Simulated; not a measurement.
# Cost against result

Saddle point of C2H6O2Si, singlet (C₂H₆O₂Si (COC(=O)[SiH3]) → C₂H₆O₂Si (COC(O)=[SiH2]); bonds formed: H1–O6; bonds broken: H1–Si2), PBE0-D4/def2-TZVP structure:

| atom | x (Å) | y (Å) | z (Å) |
| --- | --- | --- | --- |
| H1 | 1.2320 | -1.4025 | -0.8868 |
| Si2 | 1.5305 | -1.4584 | 0.9687 |
| C3 | 0.2625 | -0.2649 | 0.0652 |
| O4 | -0.5753 | 0.6531 | 0.4131 |
| C5 | -1.3361 | 1.3031 | -0.6223 |
| O6 | 0.3956 | -0.5700 | -1.1599 |
| H7 | 0.6905 | -2.1355 | 2.0159 |
| H8 | 2.3692 | -0.5196 | 1.7908 |
| H9 | -1.9659 | 2.0245 | -0.1091 |
| H10 | -1.9397 | 0.5695 | -1.1556 |
| H11 | -0.6634 | 1.8008 | -1.3199 |

Barriers are electronic and count from the start structure reached by relaxing down the imaginary mode.

Basis: as named in each row; cores frozen in the correlated methods. B3LYP uses VWN-RPA correlation. Extrapolation: Hartree–Fock as exp(−7.88 √X), correlation as X^−2.97.

Times are rough, for one single point on 4 threads of a shared host (Arm Neoverse V2).

The estimate by CCSD(T) at an estimated basis limit (MP2 extrapolated from triple and quadruple zeta, plus CCSD(T) − MP2 in triple zeta) is 2.658 eV.

```csv
method,basis,time (s),barrier (eV),method less estimate
HF,STO-3G,under 1,3.885,1.228
PBE-D4,STO-3G,under 1,2.687,0.029
SPW92,def2-SVP,under 1,1.978,-0.680
B3LYP-D4,6-31G,under 1,2.529,-0.129
PBE-D4,def2-SVP,under 1,2.228,-0.430
PBE0-D4,def2-SVP,under 1,2.436,-0.222
SPW92,def2-TZVPP,1,2.050,-0.608
PBE-D4,def2-TZVPP,2,2.279,-0.378
BLYP-D4,def2-TZVPP,2,2.455,-0.203
B3LYP-D4,def2-TZVPP,2,2.593,-0.065
BHLYP-D4,def2-TZVPP,2,2.814,0.156
PBE0-D4,def2-TZVPP,2,2.464,-0.194
CAM-B3LYP-D4,def2-TZVPP,2,2.659,0.001
wB97M-V,def2-SVP,3,2.518,-0.139
r2SCAN-D4,def2-TZVPP,3,2.491,-0.167
r2SCAN0-D4,def2-TZVPP,3,2.598,-0.060
CCSD(T),def2-SVP,4,2.716,0.058
B2PLYP,def2-TZVPP,4,2.669,0.011
PBE-QIDH,def2-TZVPP,4,2.644,-0.014
RPA on PBE,def2-TZVPP,4,2.593,-0.065
wB97X-V,def2-TZVPP,6,2.680,0.022
wB97M-V,def2-TZVPP,6,2.581,-0.077
B97M-V,def2-TZVPP,7,2.512,-0.146
MP2,def2-QZVPP,16,2.725,0.067
CCSD(T),def2-TZVPP,110,2.649,-0.009
```

All methods are single points on the PBE0-D4 structures.

The T1 diagnostic stays at or below 0.021. The restricted Hartree–Fock reference is unstable towards an unrestricted one at one or more of these structures.
